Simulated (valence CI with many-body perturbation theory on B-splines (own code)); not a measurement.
# E1 transitions of Ts¹⁰⁴⁺

Level of theory: configuration interaction combined with many-body perturbation theory (CI+MBPT): three valence electrons over a frozen Dirac-Fock core [Ne], radial functions for each j: 11 s, 11 p, 10 d, 8 f, 5 g, 2 h, with the one-electron correlation potential Σ1, the two-electron term Σ2, the three-electron term Σ3, Breit, model QED; selected CI, second order for the rest, scaled by the run's own slope (own B-spline code, finite nucleus).

No measured spectrum was set against this ion. As an estimate, large intervals hold to a few tenths of a per cent, small ones and those within an open d or f shell to about a per cent. The start configuration was taken from a lighter ion of the sequence.

Lines 151 to 200 of 568 in falling wavelength, among levels below 14399 eV, chosen from the strongest by gf and those to the six lowest levels. Wavelengths and rates use the calculated energies. Electric multipoles are in the length gauge, E1 and E2 with the static RPA response of the core. Weak lines are less certain than strong ones. Lines between different terms over intervals too small for the method are left out, as are lines whose strength nearly cancels. The highest levels of a list are the least certain.

Levels are named by their leading jj configuration (3d3/2^4 stands for four electrons in 3d with j = 3/2), which in mixed levels can hold well under half, so a name can repeat and another be missing. Letters in brackets count levels of one name in rising energy.

```csv
λ vac (Å),Upper,Lower,A (s⁻¹),S (a.u.) with core polarisation,S without
7.181,(3p1/2^2 4d3/2) J=3/2,(3p1/2^2 4p1/2) J=1/2,4.79e+13,3.50e-02,3.51e-02
7.150,(3s 3p1/2 4d3/2) J=3/2 [a],(3s 3p1/2 4p1/2) J=1/2 [a],5.22e+13,3.76e-02,3.77e-02
7.149,(3s 3p1/2 4d3/2) J=5/2,(3s 3p1/2 4p1/2) J=3/2,5.35e+13,5.79e-02,5.80e-02
7.124,(3s 3p1/2 4d3/2) J=3/2 [b],(3s 3p1/2 4p1/2) J=3/2,2.54e+13,1.81e-02,1.82e-02
6.994,(3s 3p1/2 4f5/2) J=3/2,(3p1/2^2 4p1/2) J=1/2,7.35e+12,4.96e-03,4.97e-03
3.451,(3s^2 3p3/2) J=3/2,(3s 3p1/2^2) J=1/2,2.35e+11,1.91e-05,1.93e-05
2.974,(3p3/2 3d3/2 3d5/2) J=9/2 [a],(3s 3d3/2 3d5/2) J=7/2 [b],1.38e+13,1.79e-03,1.81e-03
2.974,(3p3/2^2 3d5/2) J=7/2,(3s 3p3/2 3d5/2) J=5/2 [b],7.25e+13,7.53e-03,7.60e-03
2.968,(3p3/2^2 3d3/2) J=3/2 [a],(3s 3p3/2 3d3/2) J=1/2 [b],2.47e+13,1.27e-03,1.29e-03
2.966,(3p3/2 3d3/2 3d5/2) J=7/2 [a],(3s 3d3/2 3d5/2) J=7/2 [b],2.96e+13,3.05e-03,3.08e-03
2.964,(3s 3p1/2 3p3/2) J=3/2 [a],(3s^2 3p1/2) J=1/2,3.26e+12,1.68e-04,1.69e-04
2.962,(3s 3p3/2 3d3/2) J=5/2 [a],(3s^2 3d3/2) J=3/2,1.90e+13,1.47e-03,1.48e-03
2.960,(3p3/2 3d3/2 3d5/2) J=3/2 [a],(3s 3d3/2 3d5/2) J=3/2 [b],5.46e+13,2.80e-03,2.83e-03
2.959,(3p3/2 3d3/2 3d5/2) J=5/2 [b],(3s 3d3/2 3d5/2) J=3/2 [b],2.83e+13,2.17e-03,2.19e-03
2.958,(3p3/2^2 3d3/2) J=1/2,(3s 3p3/2 3d3/2) J=1/2 [b],1.45e+14,3.70e-03,3.74e-03
2.956,(3p1/2 3p3/2 3d5/2) J=7/2 [a],(3s 3p1/2 3d5/2) J=5/2 [b],1.42e+13,1.45e-03,1.46e-03
2.956,(3s 3p3/2 3d5/2) J=5/2 [a],(3s^2 3d5/2) J=5/2,4.39e+13,3.36e-03,3.39e-03
2.954,(3p3/2^2 3d5/2) J=1/2,(3s 3p3/2 3d5/2) J=3/2 [b],1.23e+14,3.14e-03,3.17e-03
2.949,(3p3/2 3d3/2 3d5/2) J=5/2 [a],(3s 3d3/2 3d5/2) J=5/2 [b],1.27e+14,9.68e-03,9.78e-03
2.949,(3s 3p3/2^2) J=5/2,(3s^2 3p3/2) J=3/2,8.30e+13,6.30e-03,6.37e-03
2.948,(3p3/2^2 3d5/2) J=7/2,(3s 3p3/2 3d5/2) J=7/2 [b],7.07e+13,7.16e-03,7.23e-03
2.948,(3p3/2^2 3d5/2) J=9/2,(3s 3p3/2 3d5/2) J=7/2 [b],2.55e+14,3.23e-02,3.26e-02
2.948,(3p3/2^2 3d3/2) J=7/2,(3s 3p3/2 3d3/2) J=5/2 [b],4.16e+14,4.21e-02,4.25e-02
2.946,(3p3/2^2 3d3/2) J=3/2 [a],(3s 3p3/2 3d3/2) J=3/2 [b],7.77e+13,3.92e-03,3.96e-03
2.945,(3p3/2 3d3/2 3d5/2) J=9/2 [a],(3s 3d3/2 3d5/2) J=7/2 [a],1.63e+14,2.05e-02,2.07e-02
2.945,(3p1/2 3p3/2^2) J=3/2,(3s 3p1/2 3p3/2) J=1/2,1.39e+14,6.99e-03,7.05e-03
2.944,(3p1/2 3p3/2 3d5/2) J=3/2 [a],(3s 3p1/2 3d5/2) J=3/2,1.04e+14,5.23e-03,5.28e-03
2.943,(3p3/2 3d3/2 3d5/2) J=7/2 [b],(3s 3d3/2 3d5/2) J=7/2 [b],1.24e+14,1.25e-02,1.26e-02
2.943,(3p3/2 3d3/2 3d5/2) J=11/2,(3s 3d3/2 3d5/2) J=9/2,3.66e+14,5.53e-02,5.58e-02
2.943,(3p3/2 3d3/2 3d5/2) J=7/2 [b],(3s 3d3/2 3d5/2) J=5/2 [b],1.56e+14,1.58e-02,1.59e-02
2.942,(3p3/2 3d3/2^2) J=7/2,(3s 3d3/2^2) J=5/2,4.32e+14,4.35e-02,4.39e-02
2.941,(3p1/2 3p3/2 3d5/2) J=7/2 [a],(3s 3p1/2 3d5/2) J=7/2,1.68e+13,1.69e-03,1.71e-03
2.941,(3p3/2^2 3d5/2) J=1/2,(3s 3p3/2 3d5/2) J=1/2,5.52e+13,1.39e-03,1.40e-03
2.941,(3p3/2 3d3/2^2) J=5/2,(3s 3d3/2^2) J=5/2,6.90e+13,5.20e-03,5.25e-03
2.939,(3p1/2 3p3/2^2) J=5/2,(3s 3p1/2 3p3/2) J=3/2 [b],8.09e+13,6.08e-03,6.14e-03
2.939,(3p1/2 3p3/2 3d5/2) J=5/2 [a],(3s 3p1/2 3d5/2) J=5/2 [b],8.03e+13,6.03e-03,6.09e-03
2.939,(3s 3p3/2 3d5/2) J=3/2 [a],(3s^2 3d5/2) J=5/2,2.83e+13,1.42e-03,1.43e-03
2.939,(3p3/2 3d3/2 3d5/2) J=5/2 [c],(3s 3d3/2 3d5/2) J=3/2 [b],8.62e+13,6.48e-03,6.54e-03
2.938,(3p1/2 3p3/2 3d3/2) J=5/2 [b],(3s 3p1/2 3d3/2) J=3/2 [b],1.59e+14,1.20e-02,1.21e-02
2.937,(3p3/2^2 3d3/2) J=5/2,(3s 3p3/2 3d3/2) J=3/2 [b],2.66e+14,2.00e-02,2.02e-02
2.937,(3p1/2 3p3/2 3d5/2) J=9/2,(3s 3p1/2 3d5/2) J=7/2,9.21e+13,1.15e-02,1.16e-02
2.936,(3p1/2 3p3/2 3d3/2) J=5/2 [a],(3s 3p1/2 3d3/2) J=5/2,4.56e+13,3.41e-03,3.45e-03
2.934,(3s 3p1/2 3d3/2) J=3/2 [a],(3s 3p1/2^2) J=1/2,4.10e+12,2.04e-04,2.06e-04
2.933,(3p3/2 3d3/2 3d5/2) J=7/2 [b],(3s 3d3/2 3d5/2) J=9/2,4.26e+13,4.25e-03,4.29e-03
2.933,(3p3/2 3d3/2 3d5/2) J=3/2 [b],(3s 3d3/2 3d5/2) J=3/2 [b],6.75e+13,3.36e-03,3.40e-03
2.932,(3p3/2 3d3/2 3d5/2) J=7/2 [a],(3s 3d3/2 3d5/2) J=5/2 [a],1.41e+14,1.41e-02,1.42e-02
2.932,(3p3/2^2 3d3/2) J=3/2 [b],(3s 3p3/2 3d3/2) J=1/2 [b],2.66e+14,1.32e-02,1.34e-02
2.931,(3p3/2^2 3d5/2) J=5/2 [a],(3s 3p3/2 3d5/2) J=3/2 [b],2.05e+14,1.53e-02,1.54e-02
2.931,(3p3/2 3d3/2 3d5/2) J=3/2 [c],(3s 3d3/2 3d5/2) J=1/2,1.35e+14,6.73e-03,6.80e-03
2.929,(3p3/2 3d3/2^2) J=3/2 [b],(3s 3d3/2^2) J=1/2,3.25e+14,1.61e-02,1.63e-02
```

Run time: the calculation behind this took 92 s on one thread of Arm Neoverse V1. The host was shared with other jobs, which can slow a run.
